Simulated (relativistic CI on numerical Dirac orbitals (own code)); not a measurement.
Sensitivity of the levels of Rg LX to α and to the nuclear radius

Method of calculation: Dirac-Coulomb-Breit CI, separate exchange-only KLI orbitals for each configuration, derivatives by finite differences, unscaled Slater integrals, QED left out (own radial code, finite nucleus).

Configurations in the expansion (outside the closed core [Kr] 4d10): 4f⁶, 4f⁵5s, 4f⁴5s². Levels of other configurations are missing.

With x = (α/α₀)² − 1 an excitation energy changes as ω = ω₀ + qx; K = 2q/ω₀ is the relative enhancement. Terms are leading LS components, so labels can repeat. The field-shift factor is F = δν/δ⟨r²⟩ for the transition from the lowest level.

Lowest level 4f⁶ ³P0.

```csv
Level,ω₀ (cm⁻¹),q (cm⁻¹),K,F (GHz/fm²)
4f⁶ ⁵D1,279198,303100,2.17,106
4f⁶ ³H6,359678,290600,1.62,110
4f⁶ ⁵D2,366907,316100,1.72,117
4f⁶ ³F3,398404,311900,1.57,118
4f⁶ ³G4,422876,313500,1.48,120
4f⁶ ³H5,426199,309900,1.45,120
4f⁶ ⁷F0,588626,604300,2.05,214
4f⁶ ⁵D2,597351,585800,1.96,210
4f⁶ ⁵G6,631089,596300,1.89,216
4f⁶ ⁷F3,641187,606500,1.89,219
4f⁶ ³K7,660621,588100,1.78,217
4f⁶ ⁷F1,665405,613900,1.85,223
4f⁶ ⁷F4,666673,608000,1.82,222
```

At this charge energies of transitions that change n are usually good to better than 1 %, and those within a shell (Δn = 0) to a few per cent.
